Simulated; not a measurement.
The numbers below are computed, except where a source is named.
All-electron atom: Fm1.8+ in [Xe] 4f14 5d9.2 5f12 6s2 6p6 7s1 (fractional occupations, a model configuration).

Level of theory: Dirac Kohn-Sham, BLYP, spin-unpolarised, spherical densities, finite nucleus; open shells are shared between the two j in proportion to 2j + 1; Fermi nuclear charge, rms radius 5.89 fm (estimated from 0.836 A^(1/3) + 0.57 fm) (a radial shooting solver on a logarithmic mesh with Libxc functionals).

Energy parts (hartree):
| part | energy |
|---|---|
| total | -34877.9769 |
| kinetic | 44890.3187 |
| electron-nucleus | -91990.8671 |
| Hartree | 12784.0874 |
| exchange-correlation | -561.5159 |

Orbitals (lengths in bohr, moments of r in powers of bohr; r(90%) holds 90 % of the orbital's charge):
\begin{tabular}{lrrrrrr}
orbital & occ. & eigenvalue (hartree) & <r^4> & <r> & r(90%) & small-component weight \\ \hline
1s1/2 & 2 & -5224.670 & 1.242e-07 & 0.01201 & 0.0225 & 1.55e-01 \\
2s1/2 & 2 & -1008.801 & 0.00001608 & 0.04948 & 0.0789 & 3.72e-02 \\
2p1/2 & 2 & -977.2441 & 8.901e-06 & 0.03950 & 0.0677 & 3.75e-02 \\
2p3/2 & 4 & -762.3493 & 0.00001967 & 0.05088 & 0.0828 & 3.05e-02 \\
3s1/2 & 2 & -261.7642 & 0.0005711 & 0.1294 & 0.192 & 1.29e-02 \\
3p1/2 & 2 & -246.9682 & 0.0004747 & 0.1208 & 0.184 & 1.29e-02 \\
3p3/2 & 4 & -196.3802 & 0.0008434 & 0.1412 & 0.212 & 1.09e-02 \\
3d3/2 & 4 & -173.0332 & 0.0005218 & 0.1211 & 0.188 & 1.07e-02 \\
3d5/2 & 6 & -163.3108 & 0.0006111 & 0.1270 & 0.196 & 1.03e-02 \\
4s1/2 & 2 & -70.31229 & 0.01112 & 0.2792 & 0.400 & 4.85e-03 \\
4p1/2 & 2 & -63.39656 & 0.01105 & 0.2760 & 0.400 & 4.75e-03 \\
4p3/2 & 4 & -49.66311 & 0.01837 & 0.3147 & 0.454 & 3.95e-03 \\
4d3/2 & 4 & -38.72544 & 0.01835 & 0.3084 & 0.456 & 3.74e-03 \\
4d5/2 & 6 & -36.28680 & 0.02097 & 0.3195 & 0.471 & 3.55e-03 \\
4f5/2 & 6 & -21.86843 & 0.01951 & 0.3022 & 0.464 & 3.21e-03 \\
4f7/2 & 8 & -21.19103 & 0.02078 & 0.3074 & 0.471 & 3.14e-03 \\
5s1/2 & 2 & -16.69023 & 0.1804 & 0.5669 & 0.799 & 1.69e-03 \\
5p1/2 & 2 & -13.82229 & 0.2076 & 0.5834 & 0.829 & 1.59e-03 \\
5p3/2 & 4 & -10.24851 & 0.3495 & 0.6644 & 0.944 & 1.29e-03 \\
5d3/2 & 3.68 & -6.03966 & 0.5348 & 0.7253 & 1.05 & 1.07e-03 \\
5d5/2 & 5.52 & -5.50858 & 0.6227 & 0.7528 & 1.09 & 1.00e-03 \\
5f5/2 & 5.14286 & -0.89826 & 3.768 & 1.050 & 1.67 & 5.52e-04 \\
5f7/2 & 6.85714 & -0.82089 & 4.437 & 1.084 & 1.73 & 5.24e-04 \\
6s1/2 & 2 & -2.83604 & 4.292 & 1.242 & 1.77 & 4.15e-04 \\
6p1/2 & 2 & -1.96936 & 6.809 & 1.378 & 1.99 & 3.35e-04 \\
6p3/2 & 4 & -1.40060 & 14.02 & 1.643 & 2.38 & 2.33e-04 \\
7s1/2 & 1 & -0.58705 & 182.1 & 3.170 & 4.54 & 6.18e-05 \\
\end{tabular}

The highest occupied level is 7s1/2 at -15.974 eV. The density falls to 0.001 e/bohr^3 at r = 4.16 bohr. The electron density at the nucleus is 1.218e+07 e/bohr^3. Summed over all electrons, <r^2> = 60.90 bohr^2, which gives a Langevin (diamagnetic) susceptibility term of -48.2 x 10^-6 cm^3/mol.

Timing: the calculation behind this took 0.34 s of wall time on one thread (processor not recorded).
